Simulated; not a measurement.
FRb, charge -1, doublet, at a GFN2-xTB geometry (such geometries of metal compounds can be far from the true shape) (a state made from the parent by changing its charge; the spin is typed, not shown lowest) (core potentials on Rb) (a gas-phase anion, which may not be bound at this level), with bond 1-2 at 2.2 times its length.

The program was given this input:
Input:
```yaml
crystal:
  periodic: [false, false, false]
  atoms:
    - {symbol: Rb, position_ang: [0.00000000, 0.00000000, -4.68726934]}
    - {symbol: F, position_ang: [0.00000000, 0.00000000, 2.70138576]}
basis:
  gaussian:
    orbitals: def2-TZVP
hamiltonian:
  xc: hf
total_charge: -1
magnetization: {spin_polarized: true, initial_magnetization: 1}
scf: {lower_state_search: off}
```

**Question.** What does this run give for the total energy, number of basis functions, <S^2>?

**Answer.** 
The total energy is -123.2515 Eh and the number of basis functions is 64. The <S^2> comes out as 0.750.

A gas-phase anion may not be bound at this level; its values then depend on the basis.
